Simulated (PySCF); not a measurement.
Here is a job for PySCF.
```python
from pyscf import gto, scf, dft
from pyscf.geomopt import geometric_solver
from pyscf.hessian import thermo

mol = gto.Mole()
mol.atom = '''
    C     0.00115726    0.01003220    0.11038988
    C     0.01388675    0.12038277    1.32463807
    C    -0.01295680   -0.11232118   -1.23593195
    H     0.02483153    0.21526197    2.36864642
    H     0.90225786   -0.24555186   -1.78366465
    H    -0.93961264   -0.07827287   -1.77955781
'''
mol.basis = '6-31g'
mol.spin = 1
mol.verbose = 3
mol.build()

def method(m):
    mf = dft.UKS(m)
    mf.xc = 'pbe0'
    return mf

conv, mol_eq = geometric_solver.kernel(method(mol), maxsteps=100, convergence_set='GAU_TIGHT')
print('optimisation converged:', conv)
print(mol_eq.tostring(format='xyz'))
mf = method(mol_eq)
mf.kernel()
hess = mf.Hessian().kernel()
freq = thermo.harmonic_analysis(mf.mol, hess)
print('frequencies / cm-1', freq['freq_wavenumber'].round(1))
th = thermo.thermo(mf, freq['freq_au'], 298.15, 101325)
thermo.dump_thermo(mf.mol, th)
```

Question: Predict the HOMO energy from PBE0/6-31G, optimisation and frequencies (PySCF).

Answer: -6.06 eV

Question: What number of basis functions does PBE0/6-31G, optimisation and frequencies give?

Answer: 33

These values belong to the state on which the SCF converged, which isn't shown to be the lowest.
